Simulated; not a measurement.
Isolated molecules relaxed with PBE0-D4/def2-TZVP; ΔE leaves out vibrations. CCSD(T)/CBS adds triple-zeta CCSD(T) − MP2 to the extrapolated MP2 energy (def2 sets, frozen cores). DFT in def2-TZVPP. HSE06 is defined as in plane-wave codes. For Br outer-core shells are correlated without core-valence functions, which leaves a few kJ/mol of doubt a bond. Scalar relativity is left out up to krypton. One conformer a species, not always the lowest.

`[NH2][Zn][Br]` + `O[SiH3]` → `[NH2][Zn][O][SiH3]` + HBr  (ligand exchange at a Zn–Br bond)

| level | ΔE (kcal/mol) |
| --- | --- |
| HSE06-D4 | 22.4 |
| B2PLYP | 20.2 |

(1) What does CCSD(T)/CBS give? (Estimate.)

Largest T1 diagnostic among the species: 0.015.

Answers

(1) The calculation gave: +21.0 kcal/mol. The listed levels differ from it by 1.4, -0.8 kcal/mol.

In def2-TZVPP, CCSD(T) changes the Hartree–Fock value by −6.3 kcal/mol (the triples alone add −0.6 kcal/mol) and MP2 by −6.3 kcal/mol. Leaving LDA and LC-ωPBE aside and taking each functional with its dispersion term where it has one, the values, not all of them listed here, spread over 3.8 kcal/mol, from BLYP-D4 to r2SCAN0-D4. LDA lies −1.2 kcal/mol from PBE without D4.

Wall-clock times of runs on species here (2 to 9 atoms): BLYP-D4/def2-TZVPP single point (4 runs), 0.44 to 2.3 s each; PBE0-D4/def2-TZVP vibrational analysis (4 runs), 3.5 s to 1.9 min each. They ran on 2 to 4 threads of AMD EPYC 7R13 or Arm Neoverse V1 (where recorded). Some hosts were shared with other jobs. The program was a development build.
